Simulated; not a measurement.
`O[AsH][SiH3]` + `C=NC=N` → `C=N/C=N/[SiH3]` + `O[AsH2]`  (cleavage of the Si–As bond)

Computed with an electronic-structure code on PBE0-D4/def2-TZVP structures; ΔE is electronic, products minus reactants. CCSD(T)/CBS adds triple-zeta CCSD(T) − MP2 to the extrapolated MP2 energy (def2 sets, frozen cores). Functionals use def2-TZVPP. For As outer-core shells are correlated without core-valence functions, which leaves a few kJ/mol of doubt a bond. Scalar relativity is left out up to krypton. One conformer a species, not always the lowest.

| level | ΔE (kcal/mol) |
| --- | --- |
| ωB97M-V | -4.4 |
| B2PLYP | -4.6 |
| MP2/def2-TZVPP | -5.1 |
| CCSD/def2-TZVPP | -4.0 |
| HF/def2-QZVPP | -7.4 |
| SCS-MP2/def2-QZVPP | -5.7 |
| HF/CBS(def2) | -7.5 |
| CCSD/CBS(def2) | -3.9 |

What does CCSD(T)/CBS give? (Best estimate.)

Computed: -3.5 kcal/mol. The listed levels differ from it by -0.9, -1.1, -1.6, -0.5, -3.9, -2.2, -4.0, -0.4 kcal/mol.

Largest T1 diagnostic among the species: 0.015.

From PBE to PBE0 (25 % exact exchange), in def2-TZVPP and without D4, ΔE moves by −0.7 kcal/mol. In def2-TZVPP, CCSD(T) changes the Hartree–Fock value by +3.3 kcal/mol (the triples alone add +0.4 kcal/mol) and MP2 changes it by +1.8 kcal/mol.

CCSD(T)/CBS has its own doubt, a few kJ/mol and more with outer-core shells, so smaller differences from it don't rank the levels.

Wall times of runs on species here (5 to 11 atoms): PBE0-D4/def2-TZVPP single point (4 runs), 1.1 to 3.5 s each on 2 to 4 threads; PBE0-D4/def2-TZVP vibrational analysis (3 runs), 28 s to 1.9 min each on 2 threads. The processor was Arm Neoverse V1 (where recorded). Some hosts were shared, and the program was a development build.
